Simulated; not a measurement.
Trial structure: TiCl2, multiplicity 1.

```xyz
3

Ti     0.0339     0.0252    -0.4668
Cl     2.4845    -0.0406     0.2077
Cl    -2.5184     0.0154     0.2590
```
Charge 0, spin multiplicity 1.

Level of theory: B3LYP (VWN5)/def2-TZVP, unrestricted as run.

After 12 energy evaluations the energy has fallen by 25.9 kcal/mol and the intended bonds are there, in a shape that is linear. The end point (D∞h): very flat minimum (lowest mode 9 cm⁻¹).

Final geometry:
Bond lengths (Å): Ti1–Cl2 2.251, Ti1–Cl3 2.251; angles (°): Cl2–Ti1–Cl3 179.7.

At this level the state lies 8.78 kcal/mol above the end found at multiplicity 3. With <S²> = 1.00, this M_S = 0 solution mixes singlet and triplet and is not a pure singlet. Bonds are judged by distance (1.2 times the sum of covalent radii, 1.32 for bridging hydrogen, 1.5 where pieces are held stiffly; atoms across a flat four-ring of two O, N, S or halogen bridges, and doubly bridged s-block atoms, are not joined).

The first relaxation and Hessian took around 18 core-minutes (rough).
